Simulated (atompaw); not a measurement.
# PBE PAW (atompaw) dataset for berkelium, scalar-relativistic all-electron reference.

atompaw 4.2.0.5 was run on this input:

```
Bk 97
GGA-PBE scalarrelativistic loggrid 2001 logderivrange -6 5 276
7 7 6 5 0 0
7 1 0
6 2 1
5 3 8
0 0 0
c
c
c
c
c
v
v
c
c
c
c
v
v
c
c
c
v
c
c
3
3.00 2.40 2.20 2.40
n
n
y
3.9
n
y
0.4
y
3.2
n
custom polynom vanderbiltortho sinc
bessel
1.65
3.00
1.95
2.85
3.00
3.00
3.00
3.00
PWSCFOUT
UPFDX 0.0125d0 UPFXMIN -7.d0 UPFZMESH 97.d0
END
```

Command:

```bash
atompaw < Bk.input > Bk.log
```

The program printed (summary file):

```
Completed calculations for Bk (AE)

 Exchange-correlation type: GGA, Perdew-Burke-Ernzerhof

 Radial integration grid is logarithmic
 r0 =   7.1773326E-05 h =   6.9620126E-03   n =      2001 rmax =   8.0000000E+01

 Scalar relativistic calculation

 AEatom converged in  35 iterations
   nz     =  97.00
   delta  =       1.762933942410E-14

 All Electron Orbital energies:
  n  l      occupancy      energy
  1  0      2.0000000E+00 -9.7295331E+03
  2  0      2.0000000E+00 -1.8571959E+03
  3  0      2.0000000E+00 -4.7702715E+02
  4  0      2.0000000E+00 -1.2549690E+02
  5  0      2.0000000E+00 -2.8737974E+01
  6  0      2.0000000E+00 -4.2689497E+00
  7  0      2.0000000E+00 -3.3864249E-01
  2  1      6.0000000E+00 -1.5099573E+03
  3  1      6.0000000E+00 -3.8193975E+02
  4  1      6.0000000E+00 -9.4540600E+01
  5  1      6.0000000E+00 -1.8929323E+01
  6  1      6.0000000E+00 -1.9505830E+00
  7  1      0.0000000E+00 -8.1398488E-02
  3  2      1.0000000E+01 -3.0670526E+02
  4  2      1.0000000E+01 -6.5909344E+01
  5  2      1.0000000E+01 -9.2886754E+00
  6  2      1.0000000E+00 -1.4031473E-01
  4  3      1.4000000E+01 -3.6409199E+01
  5  3      8.0000000E+00 -5.5669401E-01

 Total energy
   Total                    :   -64154.58760698906553

 ---
 Completed calculations for Bk (SC)

 Exchange-correlation type: GGA, Perdew-Burke-Ernzerhof

 Radial integration grid is logarithmic
 r0 =   7.1773326E-05 h =   6.9620126E-03   n =      2001 rmax =   8.0000000E+01

 Scalar relativistic calculation

 SCatom converged in   4 iterations
   nz     =  97.00
   delta  =       8.109445174240E-15

 Valence Electron Orbital energies:
  n  l      occupancy      energy
   6  0      2.0000000E+00 -4.2689497E+00
   7  0      2.0000000E+00 -3.3864249E-01
   6  1      6.0000000E+00 -1.9505830E+00
   7  1      0.0000000E+00 -8.1398486E-02
   6  2      1.0000000E+00 -1.4031473E-01

 Total energy
   Total                    :   -64154.58760699629784
   Valence                  :    -1097.70926768486993

 PAW parameters:
       lmax =            3
         rc =    3.0128780282955314
        irc =         1530
   rc_shape =    2.4111538999903153
    rc_vloc =    2.2025074163241354
    rc_core =    2.4111538999903153
   Vloc: truncated form - Vps(r)=A.sin(qr)/r for r<rc
   Projector type: polynomial pseudization + Vanderbilt ortho.
   Sinc^2 compensation charge shape zeroed at   2.4112E+00

 Number of basis functions     8
 No.   n  nodes  l      Energy         Cp coeff         Occ
  1    6    5    0   -0.4268950E+01 -0.4977274E+00  0.2000000E+01
  2    7    6    0   -0.3386425E+00  0.6829565E+01  0.2000000E+01
  3    6    4    1   -0.1950583E+01  0.3083065E+00  0.6000000E+01
  4    7    5    1   -0.8139849E-01  0.6784396E+02  0.0000000E+00
  5    6    3    2   -0.1403147E+00  0.6437850E+01  0.1000000E+01
  6  999    4    2    0.3900000E+01 -0.9018384E+00  0.0000000E+00
  7  999    2    3    0.4000000E+00  0.1858101E+02  0.0000000E+00
  8  999    3    3    0.3200000E+01  0.4473555E+00  0.0000000E+00

 Eigenvalues of overlap operator (in the basis of projectors):
    1        1.09339640E-01
    2        3.78877380E-01
    3        6.02631834E-01
    4        2.09820033E+00
    5        1.66251228E+01
    6        1.99819610E+01
    7        2.75656001E+02
    8        6.57881933E+02

 Orbital leakage outside PAW augmentation regions
   orb  is_core?  %out_of_sphere
   1 0    T           0.00
   2 0    T           0.00
   3 0    T          -0.00
   4 0    T          -0.00
   5 0    T           0.00
   6 0    F           0.16
   7 0    F          69.89
   2 1    T           0.00
   3 1    T          -0.00
   4 1    T          -0.00
   5 1    T           0.00
   6 1    F           2.28
   7 1    F          94.55
   3 2    T           0.00
   4 2    T          -0.00
   5 2    T           0.00
   6 2    F          46.07
   4 3    T           0.00
   5 3    T           1.20

 Summary of PAW energies
   Total valence energy     :  -1097.70926899528990
   Smooth energy            :     32.75303494973382
   One center               :  -1130.46230394502368
   Smooth kinetic           :     21.72705100422113
   Vloc energy              :     14.21761779232015
   Smooth exch-corr         :    -14.27214102828129
   One-center xc            :  -1025.54056979014467
```

The run took about 19 s on one core of a shared server CPU.
